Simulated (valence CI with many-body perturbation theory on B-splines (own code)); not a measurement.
## Hs⁴⁵⁺: calculated level list

Level of theory: relativistic CI+MBPT: three valence electrons over a frozen Dirac-Fock core [Kr] 4d10 4f14, radial functions for each j: 11 s, 11 p, 10 d, 8 f, 5 g, 2 h, with the one-electron correlation potential Σ1 (screened to all orders), the two-electron term Σ2, the three-electron term Σ3, Breit, model QED; selected single and double excitations, second order for the rest, scaled by the run's own slope (own B-spline code, finite nucleus).

The last digits are not significant, and no measured levels were compared; by estimate large intervals hold to a few tenths of a per cent, small ones and those within an open d or f shell to about a per cent. The list stops below the first excitations out of the core. The start configuration was taken from a lighter ion of the sequence.

Levels 1 to 7 of 7, with energies above the lowest level, (5s^2 5p1/2) J=1/2. "Leading %" is the weight of the configuration and term that name the level; weights of strongly mixed levels are sums over their largest components and can fall short, so below about 35 % the name and the second component can differ from the true leading terms, or belong to a minority configuration. In the jj column 3d3/2^4 stands for four electrons in 3d with j = 3/2. Lifetimes count E1, E2, E3, M1 and M2 decay at the calculated energies, and are blank where another channel may lead or the interval is too uncertain; long ones can be off by a factor of two.

| No. | Configuration | Term | J | E (cm⁻¹) | Leading % | Second component | g | Lifetime | Leading jj |
| --- | --- | --- | --- | --- | --- | --- | --- | --- | --- |
| 1 | 5s²5p | ²P° | 1/2 | 0 | 100 |  | 0.659 |  | 5s^2 5p1/2 (100 %) |
| 2 | 5s5p² | ⁴P | 1/2 | 836670 | 49 | 32 % 5s5p² ²S | 2.069 | 16.9 ps | 5s 5p1/2^2 (100 %) |
| 3 | 5s²5p | ²P° | 3/2 | 1724800 | 100 |  | 1.329 | 5.72 ns | 5s^2 5p3/2 (100 %) |
| 4 | 5s5p² | ⁴P | 3/2 | 2467200 | 88 | 10 % 5s5p² ²D | 1.629 | 26.2 ps | 5s 5p1/2 5p3/2 (100 %) |
| 5 | 5s5p² | ²D | 5/2 | 2526300 | 63 | 36 % 5s5p² ⁴P | 1.339 | 38.6 ps | 5s 5p1/2 5p3/2 (99 %) |
| 6 | 5s5p² | ²D | 3/2 | 2597600 | 59 | 37 % 5s5p² ²P | 1.021 | 481 fs | 5s 5p1/2 5p3/2 (98 %) |
| 7 | 5s5p² | ²P | 1/2 | 2602900 | 68 | 31 % 5s5p² ⁴P | 1.294 | 323 fs | 5s 5p1/2 5p3/2 (99 %) |

The ionisation energy to 5s² ¹S0 of the next ion comes out as 2017.3 eV. All 7 levels together are meant to be complete up to 2804500 cm⁻¹.

Run time: the run behind this needed 99 s (wall time) on one thread of Arm Neoverse V1. The host was shared with other jobs.
